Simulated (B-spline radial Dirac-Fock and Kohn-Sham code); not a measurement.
## How the levels of rutherfordium move as electrons are removed

Level of theory: Dirac-Fock energy differences between relaxed states, corrected for Breit and QED terms; an atomic code on a B-spline grid. Each ion is free and in its tabulated ground configuration. Correlation energy is missing from these numbers.

Reference: Rf⁹⁸⁺, [He] 2s2 2p2, with K 171020.8 eV. Shifts from it, in eV (a dash: the subshell is empty, belongs to an open shell averaged over j, or its hole state is left out as unreliable):

```csv
ion,configuration,K
Rf⁹⁹⁺,[He] 2s2 2p1,+819.5
Rf¹⁰⁰⁺,[He] 2s2,+1645.8
Rf¹⁰²⁺,1s2,+3243.8
Rf¹⁰³⁺,1s1,?
```

Task: Give the missing shifts for Rf¹⁰³⁺.

Result: K +6113.9 (eV).

Values without a named source are computed, but for edge energies of neutral atoms, which are taken from tables.
